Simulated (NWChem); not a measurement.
|  | SMILES | formula | geometry optimised at |
|---|---|---|---|
| A | [SiH3][Be][NH2] | BeSiNH5 | PBE-D3(BJ)/def2-SVP |
| B | [SiH2](C#C)O | C2H4OSi | PBE-D3(BJ)/def2-SVP |
| C | Cl/C=C\I | C2H2ClI | PBE0/def2-SVP |
| D | [OH][Au]<-[OH2] | AuH3O2 | PBE-D3(BJ)/def2-SVP |

Q: Rank by dipole moment, lowest first, as NWChem gives it at MN15/def2-SVP; def2 core potentials past Kr. Flexible species stand in one conformer each, which need not be the lowest.

A: C (1.42 D), B (1.83 D), A (2.65 D), D (5.96 D)
